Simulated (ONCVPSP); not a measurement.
## Pseudopotential generation for dysprosium (Dy): ONCV, PBEsol, scalar-relativistic.

ONCVPSP 4.0.1 was run on this input:

```
# ATOM AND REFERENCE CONFIGURATION
# atsym  z   nc   nv     iexc    psfile
  Dy 66.00    9    4  -116133      upf
#
#   n    l    f
    1    0    2.00
    2    0    2.00
    2    1    6.00
    3    0    2.00
    3    1    6.00
    3    2   10.00
    4    0    2.00
    4    1    6.00
    4    2   10.00
    4    3   10.00
    5    0    2.00
    5    1    6.00
    6    0    1.50
#
# PSEUDOPOTENTIAL AND OPTIMIZATION
# lmax
    3
#
#   l,   rc,      ep,       ncon, nbas, qcut
    0    1.90    0.00    5    9    8.10
    1    1.45    0.00    4    8    5.50
    2    1.55    0.29    3    7    5.80
    3    0.80    0.00    4    9   25.60
#
# LOCAL POTENTIAL
# lloc, lpopt,  rc(5),   dvloc0
    4    5    0.55    0.00
#
# VANDERBILT-KLEINMAN-BYLANDER PROJECTORs
# l, nproj, debl
    0    2    0.50
    1    1    1.20
    2    2    3.40
    3    2    2.30
#
# MODEL CORE CHARGE
# icmod, fcfact, rcfact
    4    0.35    0.00
#
# LOG DERIVATIVE ANALYSIS
# epsh1, epsh2, depsh
   -3.00    5.00    0.02
#
# OUTPUT GRID
# rlmax, drl
    6.00    0.01
#
# TEST CONFIGURATIONS
# ncnf
    4
# nvcnf
#   n    l    f
    4
    4    3   10.00
    5    0    2.00
    5    1    6.00
    6    0    2.00
#
    4
    4    3   10.00
    5    0    2.00
    5    1    6.00
    6    0    1.00
#
    4
    4    3   10.00
    5    0    2.00
    5    1    6.00
    6    0    0.00
#
    4
    4    3   11.00
    5    0    2.00
    5    1    6.00
    6    0    0.00
#
```

Command:

```bash
oncvpsp.x < Dy.dat > Dy.out
```

Resulting log (shortened: citation, most of the input echo, consistency checks and plot data are left out):

```
ONCVPSP  (Optimized Norm-Conservinng Vanderbilt PSeudopotential)
scalar-relativistic version 4.0.1

#   n    l    f        energy (Ha)
    1    0    2.00    -1.9713851E+03
    2    0    2.00    -3.2838607E+02
    2    1    6.00    -2.9140593E+02
    3    0    2.00    -7.3174138E+01
    3    1    6.00    -6.1824097E+01
    3    2   10.00    -4.7227982E+01
    4    0    2.00    -1.4553368E+01
    4    1    6.00    -1.0816975E+01
    4    2   10.00    -5.7313168E+00
    4    3   10.00    -2.2870516E-01
    5    0    2.00    -1.9132557E+00
    5    1    6.00    -1.0464680E+00
    6    0    1.50    -2.2896831E-01

Reference configufation results
  iterations    38
  all-electron total energy (Ha)   -1.21531502D+04

Begin loop to  construct optimized pseudo wave functions
and semi-local pseudopoentials for all angular momenta

Calculating optimized projector #   1

 for l=   0

    Fraction of norm inside rc  0.907927
    Optimizing pswf for qcut=   8.10 a_B^-1,  ecut=  32.81 Ha
    Residual kinetic energy error=  2.34D-07 Ha
 ERROR pspot:  first pseudo wave function has node,          program will stop
 ERROR pspot: try changing psp parameters for this l
```

The run stopped because the optimised pseudo-wave of the first projector has a node, so the radial equation cannot be inverted for a potential.

The run took about 0.22 s on one core of a shared server CPU.
